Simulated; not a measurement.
Reactions of CH₅AlBN, SMILES `[CH3][Al]1[BH][NH]1`.

Isolated molecules relaxed with PBE0-D4/def2-TZVP; ΔE leaves out vibrations. CCSD(T)/CBS adds triple-zeta CCSD(T) − MP2 to the extrapolated MP2 energy (def2 sets, frozen cores). This one scheme is used for every species, atoms too. DFT in def2-TZVPP. Open shells (•) are unrestricted, without spin–orbit coupling. Spin–orbit coupling would lower the free atoms: a little for Al, B, C. Bonds to V are less sure, by a few kJ/mol each and by 10 to 20 or more in all where they break to atoms, as the def2 sets lack core-valence functions. Scalar relativity is left out up to krypton. Each species was taken in one conformer, which may not be the lowest.

| reaction | ωB97M-V (eV) | MP2/CBS(def2) (eV) | CCSD(T)/CBS(def2) (eV) |
| --- | --- | --- | --- |
| `[CH3][Al]1[BH][NH]1` → Al• + B• + C• + 5 H• + N• | 33.41 | 33.65 | 33.11 |
| `[CH3][Al]1[BH][NH]1` + HCl → `[Cl][Al]1[BH][NH]1` + CH₄ | -1.67 | -1.73 | -1.69 |
| `[CH3][Al]1[BH][NH]1` → `B[N]1[CH2][AlH]1` | 1.00 | 1.00 | 1.03 |
| `[CH3][Al]1[BH][NH]1` + `[NH]=[V]([F])([Cl])[Cl]` → `[Cl][Al]1[BH][NH]1` + `[CH3][V](=[NH])([F])[Cl]` | -0.28 | 0.05 | -0.30 |
| `[CH3][Al]1[BH][NH]1` → `[NH2][Al]1[BH][CH2]1` | 0.96 | 0.92 | 0.93 |
| `[CH3][Al]1[BH][NH]1` → `[BH2][Al]1[CH2][NH]1` | 2.74 | 2.75 | 2.69 |

Largest T1 diagnostic: 0.031, for `[NH]=[V]([F])([Cl])[Cl]`, so its coupled-cluster energy is less sure.

Wall-clock times of runs on species here (2 to 9 atoms): PBE0-D4/def2-TZVPP single point (9 runs), 0.2 to 4.5 s each; PBE0-D4/def2-TZVP vibrational analysis (9 runs), 1.5 s to 2.7 min each. They ran on 2 to 4 threads of various Arm Neoverse and Intel Xeon processors (where recorded). Some hosts were shared, so the times are rough. The program was a development build.
